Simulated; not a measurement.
Pulling on the B1–H2 bond in BH3O (SMILES BO) (multiplicity 1 held, fragments rigid). Energies count from the point at 1.192 Å.
Geometry at that point (charge 0, multiplicity 1):
```xyz
5

B     -0.448    -0.553     0.061
H     -0.338    -1.338     0.952
H     -1.302    -0.642    -0.773
O      0.445     0.460     0.028
H      0.321     1.070    -0.707
```

Restricted levels (R-, RO-) in cc, def2 and unpolarised 6-31G sets keep to the state of the molecule at rest. Active spaces are followed from a long bond inwards. Levels need not reach the same state.

Cores are frozen in the correlated methods.

The values were computed with an electronic-structure code (Gaussian basis) for Hartree–Fock, density functionals and correlated methods. Values without a source in brackets are computed.

R-PBE/cc-pVTZ gives 128.75 kcal/mol for the energy at R = 3.814 Å.

Question: Predict the shift from PBE, with its sign, for: R-r2SCAN/cc-pVTZ, R-B3LYP/cc-pVTZ, R-wB97X-V/cc-pVTZ, R-MP2/cc-pVTZ, R-CCSD(T)/cc-pVTZ, SC-NEVPT2 on CASSCF(2,2)/cc-pVTZ, FIC-MRCISD+Q on CASSCF(2,2)/cc-pVTZ.

Answer: R-r2SCAN/cc-pVTZ 8.27; R-B3LYP/cc-pVTZ 10.61; R-wB97X-V/cc-pVTZ 30.64; R-MP2/cc-pVTZ 17.75; R-CCSD(T)/cc-pVTZ -28.21; SC-NEVPT2 on CASSCF(2,2)/cc-pVTZ -22.17; FIC-MRCISD+Q on CASSCF(2,2)/cc-pVTZ -18.79 kcal/mol. 4 of 7 lie above PBE; the widest gap is to R-wB97X-V/cc-pVTZ. With the bond this stretched, restricted CCSD(T) breaks down and falls below both multireference levels: its value is a failure of the method, not the bond's true energy.

Doubts at one or more of the structures used: a restricted determinant that unrestricted orbitals would lower (R-PBE/cc-pVTZ, R-r2SCAN/cc-pVTZ, R-B3LYP/cc-pVTZ, R-wB97X-V/cc-pVTZ, R-MP2/cc-pVTZ, R-CCSD(T)/cc-pVTZ); other coupled-cluster roots lie near (R-CCSD(T)/cc-pVTZ); T1 above 0.05 (R-CCSD(T)/cc-pVTZ).

The program is an electronic-structure code.
